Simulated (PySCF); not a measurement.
C₄H₈N₂SSi.
Cartesian coordinates in Å at the PBE0-D3(BJ)/def2-SVP level; atoms count from 1:
```xyz
16
C4H8N2SSi angstrom
C      2.5354    0.0336    0.6797
S      1.9379   -1.6505    1.0524
Si     0.3155   -1.7571   -0.3097
N     -0.8235   -0.4384    0.0490
C     -1.5461    0.3170   -0.8592
C     -2.3254    1.1629   -0.1134
N     -2.1100    0.9564    1.2236
C     -1.2205    0.0031    1.2891
H      2.9003    0.1065   -0.3542
H      1.7480    0.7793    0.8559
H      3.3703    0.2263    1.3659
H      0.6984   -1.5379   -1.7326
H     -0.3074   -3.0921   -0.1085
H     -1.4362    0.1880   -1.9337
H     -3.0269    1.9152   -0.4725
H     -0.7985   -0.4165    2.2035
```

Level: PBE0/def2-SVPD in PySCF, non-relativistic, on one gas-phase PBE0-D3(BJ)/def2-SVP geometry that isn't relaxed in the solvent. The solvent is an IEF-PCM continuum (Bondi radii, 1.10 Å for H, scaled by 1.2), and excitations are vertical TDDFT with non-equilibrium linear response and a frozen core. Specific hydrogen bonds and non-electrostatic terms are outside this model.

Gas-phase singlets (H = HOMO, L = LUMO):

```
state  E (eV)  λ (nm)      f  leading configurations
   S1   5.685     218  0.013                 H→L 88%
   S2   5.782     214  0.002               H→L+1 75%
   S3   5.863     211  0.002  H-1→L 43%, H-1→L+1 27%
   S4   6.078     204  0.008  H-1→L+1 32%, H-1→L 28%
   S5   6.127     202  0.013    H→L+2 60%, H→L+3 19%
```

Q: Give the list for cyclohexane (ε = 2.017), n² = 2.04.

A: 
| state | E (eV) | λ (nm) | f | leading configurations | change by rank (eV) |
| --- | --- | --- | --- | --- | --- |
| S1 | 5.763 | 215 | 0.033 | H→L 79%, H-1→L 8% | +0.078 |
| S2 | 5.856 | 212 | 0.005 | H-1→L+1 35%, H-1→L 28% | +0.074 |
| S3 | 5.953 | 208 | 0.001 | H→L+1 69%, H-1→L 11% | +0.090 |
| S4 | 6.126 | 202 | 0.010 | H-1→L 44%, H-1→L+1 41% | +0.048 |
| S5 | 6.224 | 199 | 0.032 | H→L+2 74%, H→L+1 10% | +0.097 |

Q: Give the list for benzene (ε = 2.271), n² = 2.25.

A: 
| state | E (eV) | λ (nm) | f | leading configurations | change by rank (eV) |
| --- | --- | --- | --- | --- | --- |
| S1 | 5.771 | 215 | 0.037 | H→L 78%, H-1→L 9% | +0.086 |
| S2 | 5.862 | 212 | 0.005 | H-1→L+1 36%, H-1→L 28% | +0.080 |
| S3 | 5.970 | 208 | 0.001 | H→L+1 72%, H-1→L 10% | +0.107 |
| S4 | 6.129 | 202 | 0.010 | H-1→L 44%, H-1→L+1 42% | +0.051 |
| S5 | 6.237 | 199 | 0.035 | H→L+2 76%, H→L+1 10% | +0.110 |

Q: The ground-state energy changes by -0.145 eV from gas to benzene. By how much does the total energy of gas-phase S1 change?

A: E(S1) = E(S0) + excitation energy, so it changes by -0.145 + 0.086 = -0.059 eV: it is lowered less than the ground state, which is what a blue shift means. This is the vertical state, with the slow part of the continuum still set for S0.

Q: How do the frontier levels move from gas to benzene?

A: 
```json
{"orbital": "LUMO+2", "gas (eV)": "0.26", "solvent (eV)": "0.36", "change (eV)": "+0.10", "Löwdin shares, gas": "Si3 21 %, S2 16 %, H12 9 %, N4 8 %", "Löwdin shares, solvent": "Si3 21 %, S2 18 %, N4 9 %, H12 9 %"}
{"orbital": "LUMO+1", "gas (eV)": "-0.08", "solvent (eV)": "0.07", "change (eV)": "+0.15", "Löwdin shares, gas": "S2 36 %, Si3 17 %, C1 14 %, H13 7 %", "Löwdin shares, solvent": "S2 39 %, Si3 16 %, C1 15 %, H13 6 %"}
{"orbital": "LUMO", "gas (eV)": "-0.22", "solvent (eV)": "-0.15", "change (eV)": "+0.07", "Löwdin shares, gas": "S2 22 %, Si3 21 %, C8 9 %, N4 8 %", "Löwdin shares, solvent": "Si3 19 %, S2 17 %, C8 13 %, N4 11 %"}
{"orbital": "HOMO", "gas (eV)": "-6.80", "solvent (eV)": "-6.83", "change (eV)": "-0.03", "Löwdin shares, gas": "C5 29 %, C6 24 %, C8 20 %, N4 10 %", "Löwdin shares, solvent": "C5 29 %, C6 25 %, C8 20 %, N4 10 %"}
{"orbital": "HOMO-1", "gas (eV)": "-7.50", "solvent (eV)": "-7.42", "change (eV)": "+0.08", "Löwdin shares, gas": "S2 61 %, C1 9 %, N7 8 %, Si3 8 %", "Löwdin shares, solvent": "S2 66 %, C1 10 %, Si3 8 %"}
{"orbital": "HOMO-2", "gas (eV)": "-7.87", "solvent (eV)": "-8.02", "change (eV)": "-0.15", "Löwdin shares, gas": "N7 59 %, C6 9 %, S2 8 %, C8 8 %", "Löwdin shares, solvent": "N7 64 %, C6 10 %, C8 9 %, C5 4 %"}
{"orbital": "HOMO-3", "gas (eV)": "-8.27", "solvent (eV)": "-8.31", "change (eV)": "-0.04", "Löwdin shares, gas": "N7 31 %, N4 28 %, C6 11 %, C8 8 %", "Löwdin shares, solvent": "N7 30 %, N4 28 %, C6 10 %, C8 8 %"}
```

The HOMO–LUMO gap goes from 6.58 to 6.68 eV.

On one thread of an Arm Neoverse V2, shared host, this took 43 s wall. This is the whole response run at PBE0/def2-SVPD in benzene, SCF included.
